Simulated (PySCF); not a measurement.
Br2H2O2Si, SMILES O[Si](O)(Br)Br. Atoms are numbered in the order given.

```xyz
7

O     -0.0781     1.3784     1.5868
Si     0.0000     0.0000     0.6886
O      0.0781    -1.3784     1.5868
Br    -1.8345     0.0058    -0.5580
Br     1.8345    -0.0058    -0.5580
H      0.7405     1.6624     2.0145
H     -0.7405    -1.6624     2.0145
```

Geometry: B3LYP-D3(BJ)/def2-SVP. The structure was generated by enumeration, and PubChem lists no compound with its InChIKey, so it may never have been made. Other conformers were not sampled.

These are PBE/def2-TZVP (PySCF) values and carry that method's errors.

ESP charges are fitted to the potential on shells at 1.4 to 2.0 van der Waals radii. Atomic charges (e):

```json
[
 {"atom": "O1", "Löwdin": "-0.08", "ESP fit": "…", "IAO": "-0.76", "Mulliken": "-0.43", "meta-Löwdin": "-0.71"},
 {"atom": "Si2", "Löwdin": "-0.66", "ESP fit": "…", "IAO": "1.24", "Mulliken": "0.57", "meta-Löwdin": "1.18"},
 {"atom": "O3", "Löwdin": "-0.08", "ESP fit": "…", "IAO": "-0.76", "Mulliken": "-0.43", "meta-Löwdin": "-0.71"},
 {"atom": "Br4", "Löwdin": "0.22", "ESP fit": "…", "IAO": "-0.23", "Mulliken": "-0.17", "meta-Löwdin": "-0.23"},
 {"atom": "Br5", "Löwdin": "0.22", "ESP fit": "…", "IAO": "-0.23", "Mulliken": "-0.17", "meta-Löwdin": "-0.23"},
 {"atom": "H6", "Löwdin": "0.19", "ESP fit": "…", "IAO": "0.38", "Mulliken": "0.32", "meta-Löwdin": "0.36"},
 {"atom": "H7", "Löwdin": "0.19", "ESP fit": "…", "IAO": "0.38", "Mulliken": "0.32", "meta-Löwdin": "0.36"}
]
```

Q: Complete the blanks. (Estimate from the structure and the level; the computed values follow.)

A: 
- O1, ESP fit: -0.49
- Si2, ESP fit: 0.19
- O3, ESP fit: -0.49
- Br4, ESP fit: -0.04
- Br5, ESP fit: -0.04
- H6, ESP fit: 0.44
- H7, ESP fit: 0.44

Computed Mayer and Wiberg (Löwdin basis) orders of the bonds:
```csv
bond,Mayer,Wiberg
O1–Si2,1.30,1.72
Si2–O3,1.30,1.72
Si2–Br4,1.17,1.75
Si2–Br5,1.17,1.75
O1–H6,0.87,1.00
O3–H7,0.87,1.00
```
